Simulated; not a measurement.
A set of 12 reactions (ligand exchange), with CCSD(T)/CBS values in kJ/mol:

```
                                                                 reaction      ΔE
                         `[SiH3][SiH2]BS` + HCl → `[SiH3][SiH2]BCl` + H₂S    11.5
        `[CH3][Al]([F])[NH][SiH3]` + HI → `[CH3][Al]([F])[I]` + `N[SiH3]`   -49.4
             `[F][AlH][CH2][SiH3]` + CH₃NH₂ → `C[NH][AlH][F]` + `C[SiH3]`   -82.1
              `C=CCN[SiH3]` + `C=N[SiH2]N` → `C=N[SiH2]N[SiH3]` + `C=CCN`    -3.9
                            `[PH2][GaH2]` + `N=CF` → `F/C=N/P` + `[GaH3]`    85.0
                                     `CCB(O)Br` + HCl → `CCB(Cl)Br` + H₂O    40.8
      `[NH2][AlH][SiH2][TeH]` + `C=N` → `C=[N][AlH][NH2]` + `[SiH3][TeH]`   -47.7
                      `[CH3][Y]([F])[Cl]` + H–F → `[F][Y]([F])[Cl]` + CH₄  -253.9
`O[SiH](Br)[O][AlH2]` + `OP[SiH3]` → `O[P]([AlH2])[SiH3]` + `O[SiH](O)Br`   122.8
                           `C#C[SiH2]CC` + H₂Se → `CC[SiH2][SeH]` + `C#C`   -27.4
              `[OH][GeH]([F])[GeH3]` + NH₃ → `[NH2][GeH]([OH])[F]` + GeH₄     0.3
     `[SiH3][SnH2][CH2]Cl` + `N[SiH3]` → `[SiH3][NH][SnH2][SiH3]` + `CCl`   -30.3
```

Program: an electronic-structure code. Geometries: PBE0-D4/def2-TZVP. ΔE: electronic, gas phase. CCSD(T)/CBS is the MP2 limit (def2-TZVPP, def2-QZVPP) plus CCSD(T) − MP2 in def2-TZVPP, frozen cores. This one scheme is used for every species. DFT in def2-TZVPP. B3LYP here is the variant with VWN-RPA as its local correlation; programs differ in this. Elements past krypton have def2 core potentials. For Br, Ga, Ge, I, Se, Sn, Te, Y outer-core shells are correlated without core-valence functions, which leaves a few kJ/mol of doubt a bond. Scalar relativity is left out up to krypton. Each species was taken in one conformer, which may not be the lowest.

Give the mean, mean absolute and largest difference (level minus CCSD(T)/CBS, kJ/mol) for: PBE0-D4, B3LYP-D4, ωB97X-V, ωB97M-V, B2PLYP, r2SCAN, B3LYP, HF/def2-TZVPP, CCSD/def2-TZVPP, HF/def2-QZVPP, MP2/def2-QZVPP, SCS-MP2/def2-QZVPP, MP2/CBS(def2), CCSD/CBS(def2). (Best estimate.)

The calculation gave: 
| level | mean | mean absolute | largest |
| --- | --- | --- | --- |
| PBE0-D4 | 0.8 | 4.3 | -16.5 |
| B3LYP-D4 | -0.5 | 4.8 | -12.0 |
| ωB97X-V | -1.5 | 3.6 | -11.5 |
| ωB97M-V | -0.8 | 3.4 | -8.8 |
| B2PLYP | -1.1 | 5.1 | -11.8 |
| r2SCAN | -0.7 | 3.4 | -11.5 |
| B3LYP | -0.6 | 6.2 | -14.5 |
| HF/def2-TZVPP | -4.9 | 12.8 | 25.8 |
| CCSD/def2-TZVPP | 1.0 | 3.8 | 7.3 |
| HF/def2-QZVPP | -5.3 | 13.9 | 28.6 |
| MP2/def2-QZVPP | -1.8 | 3.0 | -9.6 |
| SCS-MP2/def2-QZVPP | -2.3 | 4.8 | -12.2 |
| MP2/CBS(def2) | -2.2 | 3.2 | -9.1 |
| CCSD/CBS(def2) | -0.4 | 1.6 | 4.9 |

The largest T1 diagnostic in the set is 0.016, for `[SiH3][SiH2]BS` (customary mark 0.02).

CCSD(T)/CBS is a level of theory with its own doubt, and the functionals carry their triple-zeta basis error, so these figures describe this set and don't rank the functionals.

Wall times of runs on species here (2 to 14 atoms): PBE0-D4/def2-TZVPP single point (46 runs), 0.15 to 6.5 s each; B97M-V/def2-TZVPP single point (38 runs), 0.45 to 17 s each; wB97M-V/def2-TZVPP single point (46 runs), 0.55 to 22 s each; CCSD(T)/def2-QZVPP single point (15 runs), 0.75 s to 5.7 min each; MP2/def2-QZVPP single point (30 runs), 3.4 to 49 s each; PBE0-D4/def2-TZVP vibrational analysis (38 runs), 0.8 s to 4.2 min each. They ran on 2 to 4 threads of various AMD EPYC, Arm Neoverse and Intel Xeon processors (where recorded). Some hosts were shared, and the program was a development build.
